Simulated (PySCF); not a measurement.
Part of a log for `[SiH]([SiH2]OC(C)C)([SiH3])[SiH3]`: ground state, then the species with a core hole.

Theory: delta-SCF UKS SCAN, pcX-2 on the ionised atom, pcseg-1 elsewhere, spin-free X2C in PySCF 2.14.0. Atoms in this output count from 0. The cycles run on a coarse integration grid; for E(ground) and E(ion) the exchange–correlation energy is redone on a finer one, so they differ from the last cycle, and only they enter the binding energy.

Atom n of the output is atom n + 1 of `[CH3:1][CH:2]([CH3:3])[O:4][SiH2:5][SiH:6]([SiH3:7])[SiH3:8]`.

```
ground state, core basis on atom 4 (Si), 250 functions
  cycle   1  E = -1359.39629728  |g| = 2.97e-01
  cycle   2  E = -1359.39374855  |g| = 1.45e-01
  cycle   3  E = -1359.39119471  |g| = 1.81e-01
  cycle   4  E = -1359.39737589  |g| = 1.59e-02
  cycle   5  E = -1359.39741674  |g| = 2.80e-03
  cycle   6  E = -1359.39742141  |g| = 3.84e-04
  E(ground) = -1359.49344322 Eh
hole in Si 2p of atom 4
  cycle   1  E = -1355.11750247  |g| = 1.24e+00
  cycle   2  E = -1354.48513808  |g| = 1.41e+00
  cycle   3  E = -1355.34161151  |g| = 3.83e-01
  cycle   4  E = -1355.44581363  |g| = 1.47e-01
  cycle   5  E = -1355.45157451  |g| = 1.12e-01
  cycle   6  E = -1355.45692689  |g| = 1.92e-02
  cycle   7  E = -1355.45712240  |g| = 5.50e-03
  cycle   8  E = -1355.45713527  |g| = 2.18e-03
  cycle   9  E = -1355.45713820  |g| = 4.76e-04
  E(ion) = -1355.56379200 Eh   <S^2> = 0.7517   hole on atom = 1.002
```

Q: What energy does this spin-free Si 2p hole on atom 4 cost, and which doublet follows from it?

A: (-1355.563792 − (-1359.493443)) Eh × 27.2114 eV/Eh = 106.93 eV. With the spin–orbit matrix of the shell the program then gives 2p3/2 = 106.69 eV and 2p1/2 = 107.31 eV; their weighted mean, 106.90 eV, differs from that hole by -0.03 eV, as the three ground-state 2p orbitals of the atom aren't degenerate.

```
ground state, core basis on atom 6 (Si), 250 functions
  cycle   1  E = -1359.39016753  |g| = 2.87e-01
  cycle   2  E = -1359.39024911  |g| = 3.22e-02
  cycle   3  E = -1359.39023565  |g| = 2.27e-02
  cycle   4  E = -1359.39034654  |g| = 5.99e-03
  cycle   5  E = -1359.39036135  |g| = 1.08e-03
  cycle   6  E = -1359.39036199  |g| = 2.28e-04
  E(ground) = -1359.48561463 Eh
hole in Si 2p of atom 6
  cycle   1  E = -1355.12946433  |g| = 1.23e+00
  cycle   2  E = -1354.83838343  |g| = 1.18e+00
  cycle   3  E = -1355.40572830  |g| = 2.70e-01
  cycle   4  E = -1355.46262796  |g| = 9.30e-02
  cycle   5  E = -1355.46893028  |g| = 2.38e-02
  cycle   6  E = -1355.46924654  |g| = 1.13e-02
  cycle   7  E = -1355.46929193  |g| = 5.47e-03
  cycle   8  E = -1355.46930524  |g| = 1.10e-03
  cycle   9  E = -1355.46930584  |g| = 3.50e-04
  E(ion) = -1355.57584906 Eh   <S^2> = 0.7524   hole on atom = 1.002
```

Q: What energy does this spin-free Si 2p hole on atom 6 cost, and which doublet follows from it?

A: (-1355.575849 − (-1359.485615)) Eh × 27.2114 eV/Eh = 106.39 eV. With the spin–orbit matrix of the shell the program then gives 2p3/2 = 106.19 eV and 2p1/2 = 106.81 eV; their weighted mean, 106.39 eV, equals the energy of that hole.

The ground state is recomputed for each atom, because the flexible core basis sits on the ionised atom alone; energies of different blocks can't be mixed. Isolated species at its PBE0-D3(BJ)/def2-SVP geometry (one conformer only).

Hardware: x86-64 server, one thread (shared host). Cost: 3.1 min wall.

Conformer computed: `[CH3:1][CH:2]([CH3:3])[O:4][SiH2:5][SiH:6]([SiH3:7])[SiH3:8]`: C1–C2–O4–Si5 -83°, C2–O4–Si5–Si6 -167°, O4–Si5–Si6–Si7 28°.
Labels such as C1 count atoms from 1, the log's own numbers from 0.
